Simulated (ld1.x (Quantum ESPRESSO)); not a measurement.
# How hard is this nickel ultrasoft potential?

nickel (Ni), ultrasoft, made with ld1.x (Quantum ESPRESSO) 7.5 (LDA (PZ), scalar-relativistic). Core [Ne], reference 3s2 3p6 3d8 4s2 4p0. Waves: 3s (bound): rcut 1.00, rcutus 1.30 bohr; 4s (bound): rcut 1.00, rcutus 1.30 bohr; 3p (bound): rcut 1.55, rcutus 1.65 bohr; 4p (bound, empty): rcut 1.55, rcutus 1.65 bohr; 3d (bound): rcut 0.65, rcutus 0.85 bohr; 3d channel at 0.8 Ry: rcut 0.65, rcutus 0.85 bohr. Local part: all-electron potential smoothed inside 1.55 bohr (lloc = -1). Core correction: none. Augmentation charge: PSQ, inside the norm-conserving radii.

The pseudo-atom Hamiltonian at the reference potential is diagonalised in spherical Bessel functions j_l(qr) that vanish at 20 bohr, with q² up to the cutoff. All-electron valence levels (Ry): 3s -8.1215, 4s -0.4311, 3p -5.2373, 4p -0.0986, 3d -0.6716.

**Question.** How do the lowest levels (Ry) of each channel move with the cutoff, and are there ghosts?

**Answer.**

```tsv
cutoff (Ry)	s #1	s #2	p #1	p #2	d #1	f #1	Σ f·Δε (mRy)
8	-7.2365	-0.2807	-4.5895	-0.0300	0.0643	0.1143	11846.8
18	-8.0398	-0.3613	-5.1960	-0.0489	0.0638	0.1143	6435.8
35	-8.1202	-0.4063	-5.2367	-0.0719	0.0625	0.1143	5930.1
55	-8.1211	-0.4304	-5.2372	-0.0977	-0.0267	0.1143	5164.1
90	-8.1214	-0.4312	-5.2373	-0.0986	-0.5487	0.1143	984.9
140	-8.1215	-0.4313	-5.2373	-0.0987	-0.6695	0.1143	18.5
230	-8.1215	-0.4313	-5.2373	-0.0987	-0.6715	0.1143	2.5
400	-8.1215	-0.4313	-5.2373	-0.0987	-0.6718	0.1143	0.0
```

Result: no extra level below or beside the all-electron valence levels (s, p, d, f tested); 10 mRy is reached at 200 Ry and 1 mRy at 300 Ry.

Test run stopped at test 3 of 9 (negative rho).

The run behind this needed 1.3 s on one thread (processor not recorded).
